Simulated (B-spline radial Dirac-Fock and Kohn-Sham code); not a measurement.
**The free roentgenium atom: differential elastic cross section for electrons at 200 keV**

The computed values come from a radial finite-basis atomic code: relativistic (Dirac) partial waves in the static field of the Dirac-Fock atom with Furness-McCarthy exchange, without polarisation or absorption potentials.

Input of the calculation (task.json; shells as n, l, electrons):

```json
{"items": [{
  "Z": 111,
  "q": 0,
  "cfg": [[1, 0, 2], [2, 0, 2], [2, 1, 6], [3, 0, 2], [3, 1, 6], [3, 2, 10], [4, 0, 2], [4, 1, 6], [4, 2, 10], [4, 3, 14], [5, 0, 2], [5, 1, 6], [5, 2, 10], [5, 3, 14], [6, 0, 2], [6, 1, 6], [6, 2, 10], [7, 0, 1]],
  "A": 282,
  "rrms": 6.0522,
  "do": "elastic",
  "energies": [[200000, 0]],
  "theta": [0, 1, 2, 3, 5, 7, 10, 15, 20, 25, 30, 40, 50, 60, 70, 80, 90, 100, 110, 120, 130, 140, 150, 160, 170, 180]
}]}
```

Run with: `python xray2_run.py task.json out`

| θ (°) | dσ/dΩ (Å²/sr) | Sherman function |
| --- | --- | --- |
| 0 | 293 | 0.000 |
| 1 | 49.0 | 0.000 |
| 2 | 8.51 | 0.000 |
| 3 | 2.52 | 0.000 |
| 5 | 0.495 | 0.000 |
| 7 | 0.163 | 0.000 |
| 10 | 0.0497 | 0.000 |
| 15 | 0.0122 | -0.001 |
| 20 | 0.00429 | 0.002 |
| 25 | 0.00187 | 0.013 |
| 30 | 0.000942 | 0.034 |
| 40 | 0.000328 | 0.092 |
| 50 | 0.000163 | 0.118 |
| 60 | 0.000103 | 0.069 |
| 70 | 7.60e-05 | -0.045 |
| 80 | 5.99e-05 | -0.190 |
| 90 | 4.90e-05 | -0.343 |
| 100 | 4.09e-05 | -0.486 |
| 110 | 3.47e-05 | -0.607 |
| 120 | 2.98e-05 | -0.692 |
| 130 | 2.60e-05 | -0.727 |
| 140 | 2.30e-05 | -0.702 |
| 150 | 2.09e-05 | -0.609 |
| 160 | 1.94e-05 | -0.451 |
| 170 | 1.86e-05 | -0.240 |
| 180 | 1.83e-05 | 0.000 |

The total elastic cross section is 0.223 Å², the first transport cross section 0.000956 Å² and the second, weighted with (3/2) sin²θ, 0.00199 Å². The mean deflection is ⟨1 − cos θ⟩ = 0.00429, and 0.088 % of the collisions scatter beyond 90°.
